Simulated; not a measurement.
The numbers below are computed, except where a source is named.
Species: Th7+. Configuration: [Hg] 6p3. Level of theory: scalar-relativistic Kohn-Sham, PBE, spin-polarised, spherical densities, finite nucleus; open shells are filled with parallel spins first (spin-orbit coupling, left out, can overturn this in heavy ions); Fermi nuclear charge, rms radius 5.7848 fm (a radial shooting solver on a logarithmic mesh with Libxc functionals).

Unscreened Slater integrals over Kohn-Sham orbitals (eV). They are taken over the spin-up orbitals. Empty in this configuration: 5f.

| integral | value |
|---|---|
| F0(6p,6p) | 14.457 |
| F2(6p,6p) | 8.0196 |
| F0(6p,6s) | 15.400 |
| G1(6p,6s) | 9.9282 |
| F0(6p,5d) | 17.281 |
| F2(6p,5d) | 6.2726 |
| G1(6p,5d) | 1.9761 |
| G3(6p,5d) | 1.9056 |
| F0(6p,5p) | 17.725 |
| F2(6p,5p) | 5.4582 |
| G0(6p,5p) | 0.99170 |
| G2(6p,5p) | 1.3781 |
| F0(6p,5f) | 15.883 |
| F2(6p,5f) | 7.5937 |
| G2(6p,5f) | 5.1783 |
| G4(6p,5f) | 3.9009 |
| F0(6s,6s) | 16.687 |
| F0(6s,5d) | 19.407 |
| G2(6s,5d) | 3.5559 |
| F0(6s,5p) | 20.011 |
| G1(6s,5p) | 1.8514 |
| F0(6s,5f) | 17.431 |
| G3(6s,5f) | 5.9295 |
| F0(5d,5d) | 26.536 |
| F2(5d,5d) | 14.109 |
| F4(5d,5d) | 9.6087 |
| F0(5d,5p) | 28.531 |
| F2(5d,5p) | 14.923 |
| G1(5d,5p) | 18.575 |
| G3(5d,5p) | 11.716 |
| F0(5d,5f) | 21.477 |
| F2(5d,5f) | 10.280 |
| F4(5d,5f) | 6.6099 |
| G1(5d,5f) | 12.088 |
| G3(5d,5f) | 7.4788 |
| G5(5d,5f) | 5.3374 |
| F0(5p,5p) | 31.193 |
| F2(5p,5p) | 16.861 |
| F0(5p,5f) | 22.411 |
| F2(5p,5f) | 9.6980 |
| G2(5p,5f) | 7.5501 |
| G4(5p,5f) | 5.1401 |
| F0(5f,5f) | 18.621 |
| F2(5f,5f) | 9.5764 |
| F4(5f,5f) | 6.3203 |
| F6(5f,5f) | 4.6586 |

Derived for the open shells (J is the average intra-shell exchange parameter used in DFT+U). 6p: J = F2/5 = 1.604 eV.

Time and hardware: the run behind this took 0.32 s (wall time) on one thread (processor not recorded).
